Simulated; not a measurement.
A set of 12 reactions (redistribution), with CCSD(T)/CBS values in kJ/mol:

```csv
reaction,ΔE
`O[SiH2][Si](O)(Cl)Cl` + `[OH][Zr]([OH])([F])[I]` → `O[SiH2][Si](F)(Cl)Cl` + `[OH][Zr]([OH])([OH])[I]`,14.7
`C=C[Si](C)(N)O` + `OB(F)[SiH3]` → `C=C[Si](N)(O)O` + `CB(F)[SiH3]`,24.9
`BC1=CC1F` + `N[SiH2][SiH3]` → `B[SiH2]N` + `FC1C=C1[SiH3]`,39.5
`C[N](C)[Ge][Cl]` + `[NH2][Ga]([Br])[Br]` → `[NH2][Ge][Cl]` + `C[N](C)[Ga]([Br])[Br]`,7.1
`[NH2][InH2]` + `[OH][Al]([OH])[SiH3]` → `[NH2][InH][OH]` + `[OH][AlH][SiH3]`,108.3
`CN[SiH](N)O` + `O[CH2][Zn][F]` → `CN[SiH](O)O` + `N[CH2][Zn][F]`,-70.5
`C[CH2][MgH]` + `[CH3][In]([SH])[Br]` → `C[CH2][Mg][Br]` + `[CH3][InH][SH]`,-71.5
`CN([SiH2]O)[SiH2]Cl` + `O[SiH2]SS` → `SS[SiH2]Cl` + `CN([SiH2]O)[SiH2]O`,3.2
`NB[SiH2]O` + `BCCBr` → `BC[SiH2]O` + `NBCBr`,-97.0
`CC(C)OB(N)F` + `C[SiH2]C(F)S` → `CC(C)OB(F)S` + `C[SiH2]C(N)F`,39.0
`[CH3][Ga]([F])[F]` + `C[SiH](S)O[SiH3]` → `[F][Ga]([F])[SH]` + `C[SiH](C)O[SiH3]`,-7.2
`[NH2][InH2]` + `O[SiH2][SiH2]Br` → `[NH2][InH][Br]` + `O[SiH2][SiH3]`,-50.7
```

Gas-phase electronic energies from the program, PBE0-D4/def2-TZVP geometries. CCSD(T)/CBS adds triple-zeta CCSD(T) − MP2 to the extrapolated MP2 energy (def2 sets, frozen cores). This one scheme is used for every species. Functionals use def2-TZVPP. B3LYP here is the variant with VWN-RPA as its local correlation; programs differ in this. def2 core potentials past Kr. For Br, Ga, Ge, I, In, Mg, Zr outer-core shells are correlated without core-valence functions, which leaves a few kJ/mol of doubt a bond. Scalar relativity is left out up to krypton. Each species was taken in one conformer, which may not be the lowest.

**Question.** Give the mean, mean absolute and largest difference (level minus CCSD(T)/CBS, kJ/mol) for: PBE-D4, r2SCAN-D4, ωB97M-V, B2PLYP, r2SCAN, PBE0, B3LYP, MP2/def2-TZVPP, SCS-MP2/def2-TZVPP, CCSD(T)/def2-TZVPP, HF/def2-QZVPP, MP2/def2-QZVPP, SCS-MP2/def2-QZVPP, HF/CBS(def2). (An estimate is asked.)

**Answer.** Computed: 
```csv
level,mean,mean absolute,largest
PBE-D4,4.8,6.1,20.2
r2SCAN-D4,2.2,4.6,14.9
ωB97M-V,1.3,3.1,8.9
B2PLYP,0.4,2.3,5.6
r2SCAN,2.0,4.5,14.8
PBE0,2.3,3.9,12.7
B3LYP,1.2,3.5,8.6
MP2/def2-TZVPP,-0.1,1.9,6.0
SCS-MP2/def2-TZVPP,-0.7,1.7,-4.7
CCSD(T)/def2-TZVPP,0.1,1.6,5.8
HF/def2-QZVPP,-3.7,6.7,-16.1
MP2/def2-QZVPP,-0.2,1.5,-6.1
SCS-MP2/def2-QZVPP,-0.8,1.1,-4.1
HF/CBS(def2),-3.7,6.8,-16.1
```

The largest T1 diagnostic in the set is 0.016, for `[NH2][InH][OH]` (customary mark 0.02).

CCSD(T)/CBS is a level of theory with its own doubt, and the functionals carry their triple-zeta basis error, so these figures describe this set and don't rank the functionals.

Wall times of runs on species here (5 to 16 atoms): PBE-D4/def2-TZVPP single point (47 runs), 0.85 to 18 s each on 2 to 4 threads, plus one NVIDIA H100 GPU for 9 of the runs; CCSD(T)/def2-QZVPP single point (3 runs), 6 to 20 s each on one NVIDIA H100 GPU, with 2 threads; MP2/def2-QZVPP single point (42 runs), 3 to 67 s each on 2 to 4 threads, plus one NVIDIA H100 GPU for 9 of the runs; PBE0-D4/def2-TZVP vibrational analysis (32 runs), 24 s to 8.3 min each on 2 to 4 threads, plus one NVIDIA H100 GPU for 2 of the runs. They ran on various AMD EPYC, Arm Neoverse and Intel Xeon processors (where recorded). Some hosts and some GPUs were shared, and the program was a development build.
